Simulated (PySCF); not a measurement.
Compound: C3H7NOSi.
SMILES with atom numbers: `[CH3:1][O:2][SiH2:3][CH2:4][C:5]#[N:6]` (hydrogens: H7, H8, H9 on C1; H10, H11 on Si3; H12, H13 on C4)

Theory: PBE0-D3(BJ)/def2-SVP geometry optimisation, gas phase in PySCF 2.14.0.

Give the optimised bond lengths and angles.

| bond | length (Å) |
| --- | --- |
| C1–O2 | 1.401 |
| O2–Si3 | 1.659 |
| Si3–C4 | 1.892 |
| C4–C5 | 1.447 |
| C5≡N6 | 1.158 |
| C1–H7, C1–H8, C1–H9 | 1.103 |
| Si3–H10, Si3–H11 | 1.493 |
| C4–H12, C4–H13 | 1.102 |

Bonds in one row agree within 0.01 Å and their mean is given. A selection of angles:
| angle | degrees |
| --- | --- |
| O2–C1–H7 | 108.6 |
| O2–C1–H8 | 112.0 |
| H7–C1–H8 | 108.0 |
| C1–O2–Si3 | 125.8 |
| O2–Si3–C4 | 103.6 |
| O2–Si3–H10 | 111.7 |
| C4–Si3–H10 | 110.0 |
| H10–Si3–H11 | 109.7 |
| Si3–C4–C5 | 112.2 |
| Si3–C4–H12 | 108.5 |
| Si3–C4–H13 | 108.6 |
| C5–C4–H12 | 110.1 |
| H12–C4–H13 | 107.3 |
| C4–C5–N6 | 178.0 |

Dihedral angles: C1–O2–Si3–C4 -179° (antiperiplanar); O2–Si3–C4–C5 -179° (antiperiplanar).

O2 (silyl ether oxygen) is bent (angle 125.8°). The 6 heavy atoms lie in one plane (0.005 Å rms). Si3 (oxygen-bound silicon) is distorted tetrahedral (angles from 103.6° to 111.7°).

Point group: Cs (tolerance 0.08 Å). PBE0-D3(BJ)/def2-SVP frequencies: not computed here. The numbers are those of one conformer.

The run took 40 s wall on one thread of an Arm Neoverse N1, shared host with 64 logical CPUs at a one-minute load of 30, and the process peaked at 0.51 GiB of memory. This is the geometry optimisation.
